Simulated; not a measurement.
Reactions of `[OH][W]([OH])([OH])([F])=[S]`.

Gas-phase electronic energies from the program, PBE0-D4/def2-TZVP geometries. CBS: MP2 limit from def2 TZ/QZ plus the TZ coupled-cluster correction, frozen cores. This one scheme is used for every species. DFT in def2-TZVPP. Elements past krypton have def2 core potentials. For W outer-core shells are correlated without core-valence functions, which leaves a few kJ/mol of doubt a bond. One conformer a species, not always the lowest.

```csv
reaction,CCSD(T)/CBS(def2) (kcal/mol)
`[OH][W]([OH])([OH])([F])=[S]` + H₂O → `[OH][W]([OH])([OH])([OH])=[S]` + H–F,9.6
`[OH][W]([OH])([OH])([F])=[S]` + CH₃OH → `C[O][W]([OH])([OH])([OH])=[S]` + H–F,3.3
`[OH][W]([OH])([OH])([F])=[S]` + HCl → `[OH][W]([OH])([OH])(=[S])[Cl]` + H–F,1.0
`[OH][W]([OH])([OH])([F])=[S]` + H–F → `[OH][W]([OH])([F])([F])=[S]` + H₂O,?
```

(1) Fill in the missing values. (Estimate.)

Largest T1 diagnostic: 0.022, for `[OH][W]([OH])([OH])([F])=[S]`.

Answers

(1) Computed: `[OH][W]([OH])([OH])([F])=[S]` + H–F → `[OH][W]([OH])([F])([F])=[S]` + H₂O: -5.6 kcal/mol.

Wall-clock times of runs on species here: PBE0-D4/def2-TZVP vibrational analysis (9 runs), 0.8 s to 3.6 min each. They ran on 2 to 4 threads of various AMD EPYC, Arm Neoverse and Intel Xeon processors (where recorded), plus one NVIDIA H100 GPU for 2 of the runs. Some shared hosts and GPUs; development build.
